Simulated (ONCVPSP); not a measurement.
## Fm (Z = 100): one change to an ONCV potential, before and after

* Element: fermium
* Generator: ONCVPSP 4.0.1
* Type: optimised norm-conserving Vanderbilt (ONCV)
* Functional: PBE
* Relativity: scalar-relativistic
* Frozen core: [Xe] 4f14 5d10
* Valence charge: 22
* Reference configuration: 5f12 6s2 6p6 7s1 (charge +1)
* Partial waves: 6s+7s: rc 2.30 bohr, ncon 3, nbas 7, qcut 6.3 1/bohr, 2 projectors; 6p: rc 2.70 bohr, ncon 5, nbas 8, qcut 6.3 1/bohr, 2 projectors, debl 2.8 Ha; d scattering state at 0.23 Ha: rc 2.10 bohr, ncon 4, nbas 7, qcut 5 1/bohr, 2 projectors, debl 1 Ha; 5f: rc 1.45 bohr, ncon 4, nbas 9, qcut 13.6 1/bohr, 2 projectors, debl 2.5 Ha
* Local potential: polynomial inside 1.40 bohr (lpopt 5, dvloc0 0 Ha)
* Core correction: none

In the d channel the program set the typed energies aside and used 0.050, 1.050 Ha.

Change: p: qcut 5.8.

Cutoffs: the cutoffs (Ha) at which the residual kinetic energy of the hardest occupied pseudo-wave falls to 1 and 0.1 mHa per electron; they do not see the model core or the augmentation charge, which bear on the density cutoff. Errors are all-electron minus pseudo energies relative to the spin-unpolarised reference configuration.

Task: How do hardness, ghosts and transferability respond?

Result: The potential gets neither clearly harder nor softer (65 Ha and 73 Ha → 65 Ha and 73 Ha); the f channel sets the loose cutoff, while the largest relative change is in p, which becomes softer; the errors of the 4 common tests hardly move; neither file shows a bound ghost.

```tsv
quantity	base	changed
cutoff, loose	65 Ha	65 Ha
cutoff, tight	73 Ha	73 Ha
loose cutoff by channel	s 12 Ha, p 9.4 Ha, f 65 Ha	s 12 Ha, p 6.7 Ha, f 65 Ha
bound ghosts	none	none
GHOST(+) flags under 300 eV	s at 17.3 eV, p at 122.8 eV	s at 17.3 eV, p at 119.8 eV
error for 5f12 6s2 6p6 7s2, meV [ΔE -6.74 eV]	+5.4	+5.4
error for 5f12 6s2 6p6 7s0, meV [ΔE 12.63 eV]	-8.3	-8.2
error for 5f11 6s2 6p6 7s0, meV [ΔE 39.80 eV]	+61	+66
error for 5f12 6s2 6p6 6d1 7s0, meV [ΔE 3.40 eV]	-9.9	-9.9
s: phases at 2.33 bohr within 0.05 rad from the reference energy up to (Ha; the scan ends near 5)	0.6	0.6
p: phases at 2.74 bohr within 0.05 rad from the reference energy up to (Ha; the scan ends near 5)	3.7	3.6
d: phases at 2.13 bohr within 0.05 rad from the reference energy up to (Ha; the scan ends near 5)	3.4	3.4
f: phases at 1.47 bohr within 0.05 rad from the reference energy up to (Ha; the scan ends near 5)	to the end of the scan	to the end of the scan
```

Time and hardware: of two timed runs behind this, the shorter took 6.2 s of wall time and the longer 8.2 s, on one thread (processor not recorded).
